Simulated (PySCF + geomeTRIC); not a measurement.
Species: H4SSi, SMILES `[SiH3]S` (charge 0, multiplicity 1).

### Question
Give a relaxed geometry from B3LYP-D3(BJ)/def2-TZVP (PySCF + geomeTRIC).

### Answer
Several could match; the one computed here: the end point of this relaxation (other conformers can exist; outside a Z-matrix the atoms follow the SMILES, hydrogens last).
Cartesian coordinates (Å) in one orientation:
```xyz
6

Si    -0.527     0.056    -0.070
S      1.378    -0.940    -0.083
H     -1.484    -0.952    -0.572
H     -0.528     1.241    -0.957
H     -0.910     0.482     1.295
H      2.068     0.113     0.389
```
